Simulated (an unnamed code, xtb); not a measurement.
**Two isomers of C5H10N2**

Structure a is `N#CCCCCN`, a singlet and structure b is `[H]/N=C/C(C)=N/CC`, a singlet. Both are isolated molecules in the gas phase, relaxed with B3LYP-D3(BJ)/def2-SVP; the shapes shown needn't be the lowest conformers.

a (Å):

```xyz
17

C     1.7830    0.3619   -1.8782
C     1.4263    1.0496   -0.6366
C     0.1123    1.8496   -0.7599
C    -1.0990    1.0595   -1.2689
C    -1.6090   -0.0561   -0.3543
N     2.0163   -0.1951   -2.8675
N    -0.6267   -1.1254   -0.1924
H     1.3146    0.2734    0.1344
H     2.2558    1.7178   -0.3527
H     0.2817    2.7061   -1.4334
H    -0.1112    2.2728    0.2341
H    -1.9275    1.7686   -1.4333
H    -0.8668    0.6353   -2.2627
H    -2.5860   -0.4047   -0.7531
H    -1.8214    0.3666    0.6444
H    -0.9847   -1.8580    0.4191
H    -0.4288   -1.5663   -1.0922
```

b (Å):

```xyz
17

C     2.8544    1.3741   -0.2822
C     1.6346    0.4786   -0.4565
C    -0.3508   -0.0816    0.6922
C    -0.8382   -1.0109   -0.3880
C    -1.1943    0.0988    1.9039
N     0.7409    0.5861    0.6797
N    -2.3067   -0.5037    2.0491
H     3.5355    1.2908   -1.1437
H     2.5479    2.4267   -0.1800
H     3.4076    1.0983    0.6289
H     1.9515   -0.5752   -0.5895
H     1.0993    0.7409   -1.3909
H    -0.1133   -1.8256   -0.5516
H    -1.8091   -1.4395   -0.1120
H    -0.9348   -0.4733   -1.3458
H    -0.7469    0.7977    2.6340
H    -2.7397   -0.2526    2.9443
```

Quicker runs give these differences E(b) − E(a): GFN2-xTB +9.1 kJ/mol; HF/STO-3G +138.4 kJ/mol (at GFN2-xTB geometries); r2SCAN-D4/def2-SVP +34.4 kJ/mol (at GFN2-xTB geometries).

Estimate E(b) − E(a) at the level CCSD(T)/def2-SVP + ΔMP2/def2-TZVPP.

Calculated at CCSD(T)/def2-SVP + ΔMP2/def2-TZVPP: E(b) − E(a) = +59.0 kJ/mol, so structure a lies lower.

How the difference moves with the method:

```
                             level               geometry  E(b) − E(a) (kJ/mol)  departure from the last row (kJ/mol)  job, with rough time for the two
                          GFN2-xTB               GFN2-xTB                    +9.1                                 −49.9                      optimisation
                         HF/STO-3G               GFN2-xTB                  +138.4                                 +79.4              single point, 0.28 s
                r2SCAN-D4/def2-SVP               GFN2-xTB                   +34.4                                 −24.5               single point, 3.3 s
             B3LYP-D3(BJ)/def2-SVP  B3LYP-D3(BJ)/def2-SVP                   +39.4                                 −19.5                optimisation, 35 s
                       HF/def2-SVP  B3LYP-D3(BJ)/def2-SVP                   +63.0                                  +4.1           part of the CCSD(T) run
                      MP2/def2-SVP  B3LYP-D3(BJ)/def2-SVP                   +73.7                                 +14.7           part of the CCSD(T) run
                  CCSD(T)/def2-SVP  B3LYP-D3(BJ)/def2-SVP                   +57.0                                  −2.0                      single point
CCSD(T)/def2-SVP + ΔMP2/def2-TZVPP  B3LYP-D3(BJ)/def2-SVP                   +59.0                                                      single point, 77 s
```

As drawn, b has 2 C=N, 1 C–H in place of 1 C≡N, 1 C–C, 1 N–H.

None of the levels shown reverses the order. The largest departure from CCSD(T)/def2-SVP + ΔMP2/def2-TZVPP is that of HF/STO-3G, 79.4 kJ/mol. The last row adds to CCSD(T) the change of the MP2 difference between the two basis sets, here +2.0 kJ/mol.

With thermal terms from frequencies at re-optimised GFN2-xTB minima (ideal gas, soft modes damped towards free rotors, one conformer each, 298.15 K, 1 atm): the zero-point term adds −8.6 kJ/mol; ΔH is +52.1 and ΔG +48.4 kJ/mol.

The correlated steps freeze 7 core orbitals. Codes used: unnamed code, xtb 6.7.1; the last row on 4 threads of Arm Neoverse V2 on a shared host.

Wall-clock times with 17 atoms in the input: unnamed code (10 runs), 0.14 to 31 s each. They ran on 4 threads of Arm Neoverse V2. The machines were shared, so the times are rough. The unnamed code was a development build.
